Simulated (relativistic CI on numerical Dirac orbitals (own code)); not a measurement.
Lr28+: computed level list

Computed by Dirac-Coulomb-Breit CI, KLI orbitals optimised for each configuration, a model potential for QED, unscaled Slater integrals (own radial code, finite nucleus).

CI space (outside the closed core [Kr] 4d10 4f14): 5s2 5p6 5d7, 5s2 5p6 5d6 5f, 5s2 5p5 5d8, 5s2 5p4 5d9, 5s2 5p6 5d6 6s, 5s2 5p6 5d6 5g, 5s 5p6 5d8, 5s2 5p6 5d6 6p, 5s2 5p6 5d5 5f 6s, 5s2 5p6 5d5 6s2, 5p6 5d9, 5s2 5p6 5d6 6d, 5s2 5p6 5d5 6p2, 5s 5p5 5d9, 5s2 5p6 5d6 7s, 5s 5p6 5d6 6s2. Levels of other configurations are missing.

The lowest level is 5s2 5p6 5d7 4F_9/2, with 58 % of that term; Hund's rules for 5s2 5p6 5d7 give 4F with J = 9/2, in agreement.

```tsv
No.	Configuration	Term	J	E (cm⁻¹)	%	jj configuration (%)
1	5s2 5p6 5d7	4F	9/2	0	58	5d5/2^3 (99)
2	5s2 5p6 5d7	2P	3/2	24253	49	5d5/2^3 (99)
3	5s2 5p6 5d7	2D	5/2	41107	51	5d5/2^3 (98)
4	5s2 5p6 5d7	4F	7/2	166853	84	5d3/2^3 5d5/2^4 (99)
5	5s2 5p6 5d7	4F	9/2	184549	37	5d3/2^3 5d5/2^4 (99)
6	5s2 5p6 5d7	4P	3/2	186397	37	5d3/2^3 5d5/2^4 (99)
7	5s2 5p6 5d7	4P	5/2	191274	57	5d3/2^3 5d5/2^4 (98)
8	5s2 5p6 5d7	4P	1/2	194154	51	5d3/2^3 5d5/2^4 (100)
9	5s2 5p6 5d7	2H	11/2	205394	100	5d3/2^3 5d5/2^4 (100)
10	5s2 5p6 5d7	2F	7/2	216635	56	5d3/2^3 5d5/2^4 (98)
11	5s2 5p6 5d7	2F	5/2	223634	60	5d3/2^3 5d5/2^4 (98)
12	5s2 5p6 5d7	2D	3/2	262703	88	5d3/2^3 5d5/2^4 (98)
13	5s2 5p6 5d7	4F	5/2	350909	65	5d3/2^2 5d5/2^5 (99)
14	5s2 5p6 5d7	4P	3/2	358238	37	5d3/2^2 5d5/2^5 (99)
15	5s2 5p6 5d7	2P	1/2	370986	51	5d3/2^2 5d5/2^5 (100)
16	5s2 5p6 5d7	2H	9/2	374779	58	5d3/2^2 5d5/2^5 (100)
17	5s2 5p6 5d7	2G	7/2	378991	45	5d3/2^2 5d5/2^5 (98)
18	5s2 5p6 5d7	2D	5/2	430994	68	5d3/2^2 5d5/2^5 (98)
19	5s2 5p6 5d7	2D	3/2	550357	52	5d3/2 5d5/2^6 (99)
20	5p5 5d8(3F)	4G°	11/2	1257202	86	5p3/2^3 5d5/2^4 (93)
21	5p5 5d8(3F)	4F°	9/2	1265781	43	5p3/2^3 5d5/2^4 (72)
22	5p5 5d8(1D)	2D°	5/2	1266207	50	5p3/2^3 5d5/2^4 (87)
23	5p5 5d8(1D)	2P°	1/2	1278143	37	5p3/2^3 5d5/2^4 (71)
24	5p5 5d8(1D)	2F°	7/2	1281018	49	5p3/2^3 5d5/2^4 (91)
25	5p5 5d8(3F)	4D°	7/2	1287680	19	5d5/2^2 5f5/2 (50)
26	5p5 5d8(1D)	2P°	3/2	1303532	19	5p3/2^3 5d5/2^4 (44)
27	5d6(3F) 5f	4G°	9/2	1305128	21	5d5/2^2 5f5/2 (83)
28	5d6(3F) 5f	4H°	11/2	1311023	22	5d5/2^2 5f5/2 (86)
29	5d6(3F) 5f	4D°	5/2	1316595	17	5d5/2^2 5f5/2 (76)
30	5d6(3P) 5f	4D°	3/2	1324628	25	5d5/2^2 5f5/2 (94)
31	5d6(3P) 5f	4D°	1/2	1327334	53	5d5/2^2 5f5/2 (83)
32	5d6(3P) 5f	4F°	5/2	1328230	16	5d5/2^2 5f5/2 (85)
33	5d6(3F) 5f	4H°	13/2	1331765	26	5d5/2^2 5f5/2 (70)
34	5s2 5p6 5d6 5f	2G°	7/2	1340877	16	5d5/2^2 5f5/2 (45)
35	5d6(3P) 5f	2G°	9/2	1345322	20	5d5/2^2 5f5/2 (88)
36	5d6(3P) 5f	4F°	7/2	1351322	24	5d5/2^2 5f5/2 (82)
37	5p5 5d8(1S)	2P°	3/2	1351399	21	5p3/2^3 5d5/2^4 (39)
38	5p5 5d8(3F)	2D°	5/2	1358114	30	5p3/2^3 5d5/2^4 (54)
39	5p5 5d8(1S)	2P°	3/2	1362701	33	5p3/2^3 5d5/2^4 (61)
40	5d6(3F) 5f	4H°	13/2	1363119	31	5d5/2^2 5f7/2 (68)
41	5d6(3F) 5f	4I°	15/2	1368521	41	5d5/2^2 5f7/2 (97)
42	5s2 5p6 5d6 5f	4F°	7/2	1372508	22	5d5/2^2 5f7/2 (67)
43	5d6(1S) 5f	2F°	5/2	1386440	31	5d5/2^2 5f5/2 (72)
44	5d6(3P) 5f	4G°	11/2	1387523	38	5d5/2^2 5f7/2 (93)
45	5d6(3P) 5f	4F°	9/2	1391100	30	5d5/2^2 5f7/2 (87)
46	5d6(3P) 5f	4F°	9/2	1395199	21	5d5/2^2 5f7/2 (63)
47	5d6(3P) 5f	4D°	3/2	1408865	29	5d5/2^2 5f7/2 (51)
48	5d6(1G) 5f	2I°	11/2	1412034	16	5d5/2^2 5f7/2 (53)
49	5d6(3F) 5f	4P°	1/2	1413036	26	5d5/2^2 5f7/2 (51)
50	5d6(3F) 5f	4F°	5/2	1422840	17	5d5/2^2 5f7/2 (45)
51	5p5 5d8(3F)	4F°	7/2	1434622	31	5p3/2^3 5d3/2^3 5d5/2^5 (76)
52	5p5 5d8(3F)	4G°	9/2	1435278	48	5p3/2^3 5d3/2^3 5d5/2^5 (86)
53	5d6(1G) 5f	2D°	3/2	1436056	17	5d5/2^2 5f7/2 (58)
54	5p5 5d8(3F)	4D°	5/2	1441471	28	5p3/2^3 5d3/2^3 5d5/2^5 (47)
55	5p5 5d8(3F)	2D°	3/2	1445549	31	5p3/2^3 5d3/2^3 5d5/2^5 (67)
56	5d6(1S) 5f	2F°	7/2	1445667	28	5d5/2^2 5f7/2 (84)
57	5p5 5d8(3P)	2S°	1/2	1446245	23	5p3/2^3 5d3/2^3 5d5/2^5 (70)
58	5s2 5p6 5d6 5f	2F°	5/2	1447835	20	5d5/2^2 5f7/2 (51)
59	5d6(3P) 5f	4F°	7/2	1451281	19	5d5/2^2 5f7/2 (51)
60	5d6(5D) 5f	6G°	7/2	1454859	20	5d3/2^3 5d5/2^3 5f5/2 (70)
61	5p5 5d8(3P)	4S°	3/2	1457279	17	5d3/2^3 5d5/2^3 5f5/2 (40)
62	5d6(3F) 6s	4F	9/2	1461958	41	5d5/2^2 6s (97)
63	5p5 5d8(3P)	4P°	5/2	1462174	36	5p3/2^3 5d3/2^3 5d5/2^5 (71)
64	5d6(5D) 5f	6G°	9/2	1463805	24	5d3/2^3 5d5/2^3 5f5/2 (87)
65	5p5 5d8(1G)	2G°	7/2	1466937	21	5d3/2^3 5d5/2^3 5f5/2 (43)
66	5d6(5D) 5f	6D°	1/2	1467627	47	5d3/2^3 5d5/2^3 5f5/2 (89)
67	5p5 5d8(3P)	4D°	5/2	1471171	30	5p3/2^3 5d3/2^3 5d5/2^5 (64)
68	5p5 5d8(3F)	2G°	7/2	1473579	17	5d3/2^3 5d5/2^3 5f5/2 (42)
69	5d6(3H) 5f	4I°	11/2	1473781	33	5d3/2^3 5d5/2^3 5f5/2 (88)
70	5d6(5D) 5f	6G°	3/2	1476435	16	5d3/2^3 5d5/2^3 5f5/2 (69)
```

Energies count from the lowest computed level; ° marks odd parity. Percentages are summed over parent terms; the parents shown are those of the largest component, closed shells are left out there. Filled j subshells are mostly left out of the jj labels.

The mean weight of the leading LS term, summed over parents, in these 70 levels is 37 %, and that of the leading jj configuration (from the same eigenvectors) 78 %, so jj coupling describes them better and the LS labels are nominal.

At this charge energies of transitions that change n are usually good to better than 1 %, and those within a shell (Δn = 0) to a few per cent. Terms inside the open d or f shell come out 10 to 20 % too wide with unscaled integrals.

LS names give the leading component of a level, which can be under half, so a name can repeat, a term be missing and a line seem to break the LS rules.

Time and hardware: the run behind this took 1.7 s of wall time on one thread (processor not recorded).
